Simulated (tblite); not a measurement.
Run record: tight-binding relaxation, `C([SiH2]C[SiH2]C(Cl)(Cl)Cl)C#N`.

Computed with GFN2-xTB geometry optimisation, gas phase (tblite 0.8.0). Start geometry: from a force field or distance geometry. A driver script takes a list of jobs; this job's settings line and coordinates (Å) are shown.

Command:
```bash
OMP_NUM_THREADS=1 python probes_run.py task.json out
```

Input:
```
{"job": {"kind": "relax", "xc": "GFN2-xTB", "basis": "xTB"}, "charge": 0, "multiplicity": 1}
N     -2.258300    -2.670300    -0.573300
C     -2.547700    -1.569100    -0.302100
C     -2.861300    -0.175400     0.065300
Si    -1.485100     0.869800    -0.659600
C      0.074900    -0.033700    -0.077400
Si     1.623100     0.790000    -0.670900
C      3.068300    -0.297900    -0.137700
Cl     3.751000     0.281600     1.408300
Cl     2.516800    -1.999200     0.025800
Cl     4.372600    -0.177600    -1.337600
H     -3.840200     0.136000    -0.337000
H     -2.800200    -0.127600     1.185400
H     -1.576600     0.905800    -2.115700
H     -1.483300     2.224600    -0.106600
H      0.005000    -0.028200     1.023600
H      0.001200    -1.049100    -0.481500
H      1.610700     0.829700    -2.129500
H      1.820400     2.097000    -0.055900
```

Output:
```
step      E/eV     max force
  0    -887.32910    3.287
  1    -887.29008    8.281
  2    -887.49979    0.545
  3    -887.52141    0.364
  4    -887.56389    0.421
  5    -887.57229    0.371
  6    -887.58718    0.325
  7    -887.59394    0.265
  8    -887.60172    0.269
  9    -887.60790    0.230
... (93 lines left out)
103    -887.72210    0.026
104    -887.72220    0.056
105    -887.72229    0.064
106    -887.72238    0.027
107    -887.72246    0.029
108    -887.72253    0.033
109    -887.72264    0.028
110    -887.72272    0.019
111    -887.72277    0.012
112    -887.72279    0.009
```

«max force» is the largest atomic force in eV/Å.

Problem. From which step on does the largest force stay under 0.1 eV/Å, and how much energy is left to gain from there?

Solution. From step 54 (0.058 eV/Å), 12.8 meV above the end.

In short: energy lowered by 9.1 kcal/mol over 112 steps; largest atomic force 0.009 eV/Å at the end.

Problem. Where do the atoms end?

Solution. 0.392 Å rms from the input after alignment:
```
atom  x, y, z in Å
N1    -2.7585   -2.6209   -0.6685
C2    -2.8561   -1.5416   -0.3013
C3    -2.9380   -0.1870    0.1461
Si4   -1.4860    0.8491   -0.5756
C5     0.1346   -0.0013   -0.0681
Si6    1.6782    0.6943   -0.9010
C7     3.1949   -0.2407   -0.1244
Cl8    3.2411    0.0212    1.6288
Cl9    3.0837   -1.9836   -0.4338
Cl10   4.7099    0.3612   -0.8208
H11   -3.8983    0.2261   -0.1641
H12   -2.9070   -0.1847    1.2371
H13   -1.6169    0.9004   -2.0324
H14   -1.5865    2.1926    0.0014
H15    0.2503    0.0684    1.0143
H16    0.0562   -1.0657   -0.2958
H17    1.7640    0.4184   -2.3320
H18    1.9255    2.1001   -0.5864
```

On one thread, Intel Xeon 6975P-C (x86_64), shared host with 192 logical CPUs at a one-minute load of 70, this took 1.7 s of wall time.
Labels such as C1 count atoms from 1, the log's own numbers from 0.
